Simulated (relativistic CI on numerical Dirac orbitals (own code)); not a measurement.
# Forbidden lines of Mt⁵⁴⁺

These numbers are calculated, not measured: Dirac-Coulomb-Breit CI, separate exchange-only KLI orbitals for each configuration, model QED (radiative potential, 1s self-energy scaled to tabulated hydrogen-like ionisation energies), unscaled Slater integrals (own radial code, finite nucleus).

Configuration list (outside the closed core [Ar] 3d10): 4s²4p⁶4d¹⁰4f⁹, 4s²4p⁶4d⁹4f¹⁰, 4s²4p⁶4d⁸4f¹¹, 4s²4p⁶4d¹⁰4f⁸5s, 4s²4p⁵4d¹⁰4f¹⁰, 4s²4p⁶4d¹⁰4f⁷5s², 4s²4p⁶4d¹⁰4f⁸5p, 4s²4p⁶4d¹⁰4f⁸5d, 4s4p⁶4d¹⁰4f¹⁰, 4p⁶4d¹⁰4f¹¹, 4s4p⁵4d¹⁰4f¹¹, 4p⁶4d¹⁰4f⁹5s². Levels of other configurations are missing.

```
λ vac (nm)                      Lower                       Upper  Type   A (s⁻¹)        gf  Branching (%)
    25.492  4s²4p⁶4d¹⁰4f⁹ ⁴G°11/2 [3]   4s²4p⁶4d¹⁰4f⁹ ⁴G°9/2 [34]    M1  8.09e+04  7.89e-06           36.9
    29.618  4s²4p⁶4d¹⁰4f⁹ ⁴G°11/2 [3]  4s²4p⁶4d¹⁰4f⁹ ²I°13/2 [29]    M1  8.61e+04  1.58e-05           67.3
    29.889  4s²4p⁶4d¹⁰4f⁹ ⁴I°15/2 [1]  4s²4p⁶4d¹⁰4f⁹ ⁴H°13/2 [17]    M1  1.08e+05  2.02e-05           81.8
    33.103   4s²4p⁶4d¹⁰4f⁹ ⁴F°9/2 [2]   4s²4p⁶4d¹⁰4f⁹ ²H°9/2 [19]    M1  2.46e+05  4.04e-05           68.6
    33.464  4s²4p⁶4d¹⁰4f⁹ ⁴I°15/2 [1]  4s²4p⁶4d¹⁰4f⁹ ⁴K°17/2 [12]    M1  1.04e+05  3.13e-05           99.5
    33.742   4s²4p⁶4d¹⁰4f⁹ ²F°7/2 [6]   4s²4p⁶4d¹⁰4f⁹ ⁴G°9/2 [34]    M1  1.13e+05  1.93e-05           51.5
    35.147  4s²4p⁶4d¹⁰4f⁹ ⁴G°11/2 [3]   4s²4p⁶4d¹⁰4f⁹ ²H°9/2 [19]    M1  9.91e+04  1.84e-05           27.6
    35.397   4s²4p⁶4d¹⁰4f⁹ ²F°7/2 [6]   4s²4p⁶4d¹⁰4f⁹ ²G°7/2 [31]    M1  1.76e+05  2.64e-05           83.0
    35.502  4s²4p⁶4d¹⁰4f⁹ ⁴G°11/2 [3]  4s²4p⁶4d¹⁰4f⁹ ²I°11/2 [18]    M1  3.04e+05  6.90e-05           92.2
    35.589   4s²4p⁶4d¹⁰4f⁹ ²P°3/2 [4]   4s²4p⁶4d¹⁰4f⁹ ⁴P°3/2 [21]    M1  2.65e+05  2.01e-05           68.4
    38.138  4s²4p⁶4d¹⁰4f⁹ ⁴I°15/2 [1]   4s²4p⁶4d¹⁰4f⁹ ⁶H°15/2 [8]    M1  4.45e+05  1.55e-04          100.0
    39.681  4s²4p⁶4d¹⁰4f⁹ ⁴I°15/2 [1]   4s²4p⁶4d¹⁰4f⁹ ⁶H°13/2 [7]    M1  5.05e+05  1.67e-04           91.9
    39.759   4s²4p⁶4d¹⁰4f⁹ ⁴F°9/2 [2]   4s²4p⁶4d¹⁰4f⁹ ⁶F°9/2 [11]    M1  1.27e+05  3.00e-05           24.5
    40.591   4s²4p⁶4d¹⁰4f⁹ ⁴F°9/2 [2]   4s²4p⁶4d¹⁰4f⁹ ⁴F°7/2 [10]    M1  5.20e+05  1.03e-04           96.7
    41.280   4s²4p⁶4d¹⁰4f⁹ ²P°3/2 [4]   4s²4p⁶4d¹⁰4f⁹ ⁴D°5/2 [16]    M1  2.73e+05  4.18e-05           85.7
    41.430   4s²4p⁶4d¹⁰4f⁹ ⁴F°9/2 [2]   4s²4p⁶4d¹⁰4f⁹ ⁶F°11/2 [9]    M1  1.64e+05  5.05e-05           67.6
    42.581   4s²4p⁶4d¹⁰4f⁹ ²P°3/2 [4]   4s²4p⁶4d¹⁰4f⁹ ⁴D°1/2 [14]    M1  4.73e+05  2.57e-05          100.0
    42.745  4s²4p⁶4d¹⁰4f⁹ ⁴G°11/2 [3]   4s²4p⁶4d¹⁰4f⁹ ⁶F°9/2 [11]    M1  3.66e+05  1.00e-04           70.9
    44.682  4s²4p⁶4d¹⁰4f⁹ ⁴G°11/2 [3]   4s²4p⁶4d¹⁰4f⁹ ⁶F°11/2 [9]    M1  7.82e+04  2.81e-05           32.3
    44.999   4s²4p⁶4d¹⁰4f⁹ ²D°5/2 [5]   4s²4p⁶4d¹⁰4f⁹ ⁴G°5/2 [20]    M1  3.15e+05  5.74e-05           77.5
```

Terms are leading LS components. Brackets give the number of a level in order of energy, since labels repeat. The list gives strong lines, with weight on those to low levels, among the lowest 400 of 9660 levels, so that lines to higher ones, which can be the strongest, are missing. Levels whose partners in the same complex of configurations lie outside the list can be far off, and so can their lines. Rates are taken at the computed energies, electric ones in the length gauge.

At this charge energies of transitions that change n are usually good to better than 1 %, and those within a shell (Δn = 0) to a few per cent.

LS names give the leading component of a level, which can be under half, so a name can repeat, a term be missing and a line seem to break the LS rules.

Time and hardware: the calculation behind this needed 15 s on one thread (processor not recorded).
